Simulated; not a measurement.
The numbers below are computed, except where a source is named.
Problem. The mean radii <r> (bohr) of the occupied orbitals of an atom or ion are listed with their occupations. Level of theory: scalar-relativistic Kohn-Sham, LDA (Slater exchange, VWN5 correlation), spin-polarised, spherical densities, finite nucleus; Fermi nuclear charge, rms radius of each element as measured or else 0.836 A^(1/3) + 0.57 fm (a radial shooting solver on a logarithmic mesh with Libxc functionals).

| orbital | occ. | <r> |
|---|---|---|
| 1s up | 1 | 0.01281 |
| 1s down | 1 | 0.01281 |
| 2s up | 1 | 0.05364 |
| 2s down | 1 | 0.05364 |
| 2p up | 3 | 0.05052 |
| 2p down | 3 | 0.05052 |
| 3s up | 1 | 0.1364 |
| 3s down | 1 | 0.1364 |
| 3p up | 3 | 0.1405 |
| 3p down | 3 | 0.1405 |
| 3d up | 5 | 0.1273 |
| 3d down | 5 | 0.1273 |
| 4s up | 1 | 0.2686 |
| 4s down | 1 | 0.2685 |
| 4p up | 1 | 0.2811 |

Name the element and its charge. Open shells, if any, are filled with parallel spins first.

Solution. Z = 96, curium, charge +65: Cm65+ in [Ar] 3d10 4s2 4p1. The 1s radius gives Z: for a bare nucleus <r> = (2 gamma + 1)/(2Z) with gamma = sqrt(1 - (Z/c)^2), 0.01264 bohr for Z = 96, and screening makes it slightly larger (0.01281 here). The occupations add up to 31, and the charge is Z minus that.

The calculation behind this took 0.15 s of wall time on one thread (processor not recorded).
